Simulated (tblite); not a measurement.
Compound: C₅H₁₂S₂Si.
Atom-mapped SMILES: `[CH3:1][S:2][C:3]1([SiH2:4][SH:5])[CH2:6][CH2:7][CH2:8]1` (hydrogens: H9, H10, H11 on C1; H12, H13 on Si4; H14 on S5; H15, H16 on C6; H17, H18 on C7; H19, H20 on C8)

Geometry (GFN2-xTB, Å), atoms numbered from 1 in this order:
```xyz
20
C5H12S2Si angstrom
C      2.5585    0.6480   -0.0700
S      1.2888    0.2332   -1.2982
C     -0.1543   -0.0975   -0.2117
Si    -0.6800    1.4311    0.7976
S     -0.7997    3.1082   -0.5237
C     -1.3151   -0.7397   -0.9935
C     -1.4108   -1.8189    0.0912
C     -0.0414   -1.3818    0.6257
H      3.5126    0.5995   -0.5853
H      2.5316   -0.0816    0.7336
H      2.3948    1.6517    0.3127
H      0.2956    1.6997    1.8528
H     -2.0103    1.2193    1.3495
H     -0.0986    2.5523   -1.5045
H     -2.1970   -0.1210   -1.1516
H     -0.9888   -1.1367   -1.9538
H     -1.4821   -2.8455   -0.2613
H     -2.2133   -1.6288    0.8009
H      0.7628   -2.0319    0.2826
H      0.0416   -1.2486    1.7039
```

Calculated harmonic vibrations of the isolated species, GFN2-xTB (tblite), most abundant isotopes, no scaling. The method is semi-empirical: single wavenumbers can be off by several per cent or more. Modes of hydrogen on silicon and sulfur can be 10 to 20 % off. One conformer, not necessarily the lowest.

Harmonic wavenumbers (cm⁻¹): 28.7, 72.7, 100.9, 106.4, 144.8, 182.9, 205.2, 209.4, 239.1, 303.9, 343.9, 424.0, 497.8, 537.0, 559.9, 661.3, 688.6, 731.5, 759.6, 779.2, 789.3, 831.6, 849.9, 944.2, 947.6, 997.5, 1033.6, 1044.8, 1072.2, 1093.9, 1148.7, 1182.5, 1205.2, 1243.4, 1257.2, 1260.6, 1317.0, 1447.8, 1452.9, 1472.2, 1473.8, 1491.8, 2272.7, 2332.1, 2416.7, 2980.8, 2989.4, 2995.8, 3004.9, 3014.9, 3017.6, 3019.0, 3033.7, 3056.0.

A = 1424, B = 1007, C = 752.6 MHz; mass 164.015 u (most abundant isotopes); point group C1, symmetry number 1.

Problem. What is the zero-point energy?

Solution. Half the sum of the wavenumbers: 33634 cm⁻¹ = 402.35 kJ/mol.

Problem. What is S at 500 K and 1 bar for an ideal gas of classical rigid rotors and harmonic oscillators?

Solution. Translation 183.21, rotation 132.30, vibration 246.78: S = 562.3 J/(mol K).

Problem. And Cp and H(500 K) − H(0)?

Solution. Cp = 261.23 J/(mol K), of which vibrations give 227.97 (their classical limit is 54 R = 449.0); H(500 K) − H(0) = 78.02 kJ/mol without the zero-point energy, 61.39 from vibrations.

Problem. What must be added to the electronic energy to get the Gibbs energy at 500 K and 1 bar?

Solution. ZPE + [H(500 K) − H(0)] − T·S = 402.35 + 78.02 − 281.14 = 199.23 kJ/mol.

Problem. Blend soft modes into free rotors: weight 1/[1 + (100 cm⁻¹/ν̃)⁴] for the oscillator and the rest for a rotor with moment μB/(μ + B), μ = h/(8π²ν), B = 10⁻⁴⁴ kg m². What vibrational entropy results?

Solution. 227.36 J/(mol K) in place of 246.78, which changes −T·S at 500 K by +9.71 kJ/mol.

Problem. Which modes carry the vibrational entropy at 500 K?

Solution. 28.7 cm⁻¹: 29.05; 72.7 cm⁻¹: 21.34; 100.9 cm⁻¹: 18.63; 106.4 cm⁻¹: 18.19; 144.8 cm⁻¹: 15.65; 182.9 cm⁻¹: 13.75 J/(mol K); the other 48 give 130.18 together.

Problem. How do the functions run with temperature in this model?

Solution. 
```tsv
T (K)	S (J/(mol K))	Cp (J/(mol K))	H − H(0) (kJ/mol)	G − H(0) (kJ/mol)	ln q(vib)
100	309.3	90.4	6.06	-24.86	2.40
200	386.0	135.6	17.39	-59.81	5.69
300	449.7	181.8	33.25	-101.65	8.85
800	702.9	336.0	168.62	-393.66	23.36
1000	781.5	368.5	239.23	-542.27	28.50
```

q(vib) and H(0) count from the zero-point level.

Hindered rotation and anharmonicity are outside this model. Other conformers, if any are populated, would add a mixing term that is left out. The structure is chiral; the term R ln 2 for an equal mix with its mirror image is left out.

Time and hardware: the GFN2-xTB harmonic vibrations run behind this (20 atoms in its input) needed 1.7 s of wall time on one thread of Arm Neoverse N1. The host was shared with other jobs, which can slow a run.
